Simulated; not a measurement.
`CO[SiH](O)F`. Charge 0, multiplicity 1.

Z-matrix (Å, degrees):
```
C
O 1 1.412
H 1 1.091 2 108.1
H 1 1.095 2 111.2 3 -119.0
H 1 1.094 2 111.3 3 119.4
Si 2 1.623 1 125.5 3 -176.0
F 6 1.595 2 107.9 1 49.5
O 6 1.619 2 108.8 1 170.5
H 6 1.471 2 114.0 1 -68.9
H 8 0.958 6 118.6 2 -39.6
```

(1) List the harmonic frequencies (cm⁻¹, unscaled) at PBE0-D4/def2-TZVP. (An estimate is asked.)

(2) Is this a minimum?

(3) Give the ideal-gas thermochemistry at 298.15 K and 1 bar (rigid rotor, harmonic oscillator; point group C1, symmetry number 1).

(4) Rotational constants (cm⁻¹)?

## Answers

(1) Computed: 71, 81, 144, 197, 306, 358, 397, 741, 795, 845, 884, 909, 991, 1159, 1184, 1222, 1484, 1498, 1500, 2300, 3030, 3098, 3132, 3925.

(2) Yes, all 24 modes are real.

(3) Zero-point energy 180.9 kJ/mol; H(298) − E = 202.2 kJ/mol; entropy 349.6 J/(mol·K), of which translation 165.8, rotation 110.1, vibration 73.7; G(298) − E = 98.0 kJ/mol. Modes under 100 cm⁻¹ are hindered rotations or soft bends, so the harmonic entropy is rough.

(4) 0.2205, 0.1027, 0.07742.

Wall-clock times of runs on this molecule (10 atoms): PBE0-D4/def2-TZVP relaxation, 37 s; PBE0-D4/def2-TZVP vibrational analysis, 1.8 min. They ran on 4 threads (processor not recorded). The program was a development build.
